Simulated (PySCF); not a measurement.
Isomers of C6H4F2.

All values: PBE0/pcSseg-1 (PySCF) at GFN2-xTB geometries, gas phase, one conformer each. Dipoles and anisotropies that the point group forbids are given as zero.

Task: Rank by HOMO energy, lowest first.
A. `Fc1ccc(F)cc1`
B. `C#CCC#CC(F)F`
C. `Fc1cc(F)ccc1`

Result: B (-8.21 eV), C (-7.46 eV), A (-7.23 eV).

Task: Rank by the highest IAO charge on any atom, lowest value first.
A. `Fc1cccc(F)c1`
B. `FC1=CC=CC=C1F`
C. `C#CCC#CC(F)F`
D. `c1cc(F)ccc1F`

Result: B (+0.258 e), D (+0.285 e), A (+0.307 e), C (+0.440 e).

All values together:

```json
{"SMILES": "Fc1ccccc1F", "μ (D)": "2.59", "HOMO (eV)": "-7.42", "LUMO (eV)": "-0.67", "lowest IAO charge (e)": "-0.257 (F)", "highest IAO charge (e)": "+0.258 (C)", "lowest Hirshfeld charge (e)": "-0.081 (F)", "highest Hirshfeld charge (e)": "+0.073 (C)"}
{"SMILES": "Fc1cccc(F)c1", "μ (D)": "1.53", "HOMO (eV)": "-7.46", "LUMO (eV)": "-0.68", "lowest IAO charge (e)": "-0.265 (F)", "highest IAO charge (e)": "+0.307 (C)", "lowest Hirshfeld charge (e)": "-0.085 (C)", "highest Hirshfeld charge (e)": "+0.095 (C)"}
{"SMILES": "Fc1ccc(F)cc1", "μ (D)": "0.00", "HOMO (eV)": "-7.23", "LUMO (eV)": "-0.86", "lowest IAO charge (e)": "-0.270 (F)", "highest IAO charge (e)": "+0.285 (C)", "lowest Hirshfeld charge (e)": "-0.087 (F)", "highest Hirshfeld charge (e)": "+0.084 (C)"}
{"SMILES": "C#CCC#CC(F)F", "μ (D)": "2.55", "HOMO (eV)": "-8.21", "LUMO (eV)": "0.04", "lowest IAO charge (e)": "-0.295 (F)", "highest IAO charge (e)": "+0.440 (C)", "lowest Hirshfeld charge (e)": "-0.109 (C)", "highest Hirshfeld charge (e)": "+0.159 (C)"}
```

Run times: 4 timed runs behind this (PBE0/pcSseg-1 NMR shielding; inputs of 12 atoms) took 17 to 36 s of wall time each, on one thread of Arm Neoverse N1 (where recorded). Some hosts were shared with other jobs, which can slow a run.
